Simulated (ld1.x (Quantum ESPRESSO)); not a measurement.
**Configuration tests for Mg (RRKJ)**

ld1.x (Quantum ESPRESSO) 7.5 input, shortened:

```
&input
   title='Mg', zed=12., rel=1, dft='PZ', iswitch=3,
   config='[Ne] 3s1 3p0'
 /
 &inputp
   pseudotype=2, tm=.false., rho0=0.005, lloc=1,
   nlcc=.true., rcore=0.45
 /
2
2S  1  0   2.00   0.00  0.70  0.70  0.0
2P  2  1   6.00   0.00  1.00  1.00  0.0
 &test
   configts(1)='2s2 2p6 3s1 3p0'
 /
```

Occupied shells without a wave of their own: 3s. They enter only through the test configuration that unscreens the potential, and ld1.x also counts them in the model core charge.

Energies are relative to the spin-unpolarised reference configuration 2s2 2p6 3s1 3p0; without spin polarisation the order of configurations can differ from experiment. Spin-polarised rows fill each open shell by Hund’s rule, majority spin first.

ld1.x takes every shell without a wave as core, so the model core holds the 3s electrons as well and exchange and correlation see them twice. This cancels in the reference configuration, but the file is broken for other ones, and its errors say nothing about a proper core correction.

```tsv
valence configuration	charge	ΔE all-electron (eV)	error AE − PS (meV)
2s2 2p6 3s2 3p0	0	-8.074	-242
2s2 2p6 3s0 3p0	+2	15.048	-252
2s2 2p6 3s1.5 3p0	+0.5	-4.882	-99
2s1 2p6 3s2 3p0	+1	82.835	-479
2s2 2p5 3s2 3p0	+1	50.572	-356
2s2 2p6 3s0 3p1	+1	4.391	+23
2s2 2p6 3s1 3p1	0	-4.551	-192
2s2 2p6 3s1 3p0 (spin-polarised)	+1	-0.321	-109
2s2 2p6 3s1.5 3p0 (spin-polarised)	+0.5	-4.939	-112
```

Run time: the calculation behind this took 1.6 s of wall time on one thread (processor not recorded).
